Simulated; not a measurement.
The gradient vanishes at this geometry of Zn(OH)2 (point group C2).

```xyz
5

Zn     0.0000     0.1065     0.0000
O     -0.1115     0.2054     1.7738
H     -0.7396    -0.4396     2.1387
O      0.1115     0.2054    -1.7738
H      0.7396    -0.4396    -2.1387
```
Charge 0, spin multiplicity 1.

Task: Is this stationary point a minimum or a saddle point for PBE-D3(BJ)/def2-TZVP, restricted? Give the evidence from the Hessian.

Result: Minimum. Vibrational wavenumbers (cm⁻¹): 148, 170, 184, 584, 723, 802, 810, 3732, 3732. The finite-difference Hessian keeps the D3 coordination weights fixed.
